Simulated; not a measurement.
Start from `B[CH2][SnH2][Cl]` and change one atom or group to get `B[CH2][SnH2][CH3]`.

PBE0-D4/def2-TZVP geometries, multiplicity 1. Each molecule was computed in one conformer, which needn't be the lowest.

Elements past krypton have def2 core potentials.

| property | `B[CH2][SnH2][Cl]` |
| --- | --- |
| HOMO–LUMO gap (PBE0/def2-TZVPP) / eV | 6.94 |
| size of the dipole moment (B3LYP/def2-TZVPP) / D | 2.30 |
| HOMO energy (ωB97M-V/def2-TZVPP) / eV | -10.60 |
| HOMO energy (PBE0/def2-TZVPP) / eV | -8.45 |
| HOMO energy (PBE/def2-TZVPP) / eV | -7.24 |
| size of the dipole moment (PBE/def2-TZVPP) / D | 2.21 |

Task: What does the change do to each property? (Best estimate.)

Result: The calculation gave: 
| property | `B[CH2][SnH2][CH3]` | shift |
| --- | --- | --- |
| HOMO–LUMO gap (PBE0/def2-TZVPP) / eV | 7.33 | 0.39 |
| size of the dipole moment (B3LYP/def2-TZVPP) / D | 1.93 | -0.37 |
| HOMO energy (ωB97M-V/def2-TZVPP) / eV | -10.22 | 0.38 |
| HOMO energy (PBE0/def2-TZVPP) / eV | -8.09 | 0.36 |
| HOMO energy (PBE/def2-TZVPP) / eV | -7.00 | 0.24 |
| size of the dipole moment (PBE/def2-TZVPP) / D | 2.08 | -0.13 |

With PBE0 the HOMO rises by 0.36 eV and the LUMO rises by 0.76 eV, so the gap widens by about 0.40 eV. PBE moves the HOMO by 0.24 eV and ωB97M-V by 0.38 eV. Dipoles are sizes alone; their direction can turn.

B3LYP here is the variant with VWN-RPA as its local correlation; programs differ in this.

Positive LUMOs are unbound, so they and the gaps depend on the basis.

Wall times of runs on species here (10 to 13 atoms): PBE0-D4/def2-TZVPP single point (2 runs), 3.1 to 3.2 s each; wB97M-V/def2-TZVPP single point (2 runs), 12 to 13 s each; PBE0-D4/def2-TZVP relaxation (2 runs), 45 s to 2.1 min each. They ran on 4 threads of Arm Neoverse V1. The hosts were shared with other jobs. The program was a development build.
